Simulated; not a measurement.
Q: Charge is removed step by step from the 6p3/2 level of Ac, starting from [Hg] 6p(1/2: 2, 3/2: 4) 6d1 7s2. Level of theory: Dirac Kohn-Sham, PBE, spin-unpolarised, spherical densities, point nucleus; open shells fill j = l - 1/2 first (a radial shooting solver on a logarithmic mesh with Libxc functionals). At the starting occupation the eigenvalue is -18.251 eV. Estimate the energy to remove one whole electron from this level, the eigenvalue at the end, and how far E(n) bends from a straight line.

A: Delta-SCF 22.367 eV; final eigenvalue -26.713 eV; the deviation from the straight line is -1.060 eV at 0.5 electron removed, the largest on the grid computed. Slater's transition state (half an electron removed) gives 22.310 eV. Integrating minus the eigenvalue over the occupation (Janak's theorem) gives 22.367 eV. The mean slope of the eigenvalue, de/dn, is 8.46 eV per electron.

Cost: 9 timed runs behind this needed 0.22 to 0.43 s of wall time each (median 0.23 s), on one thread (processor not recorded).
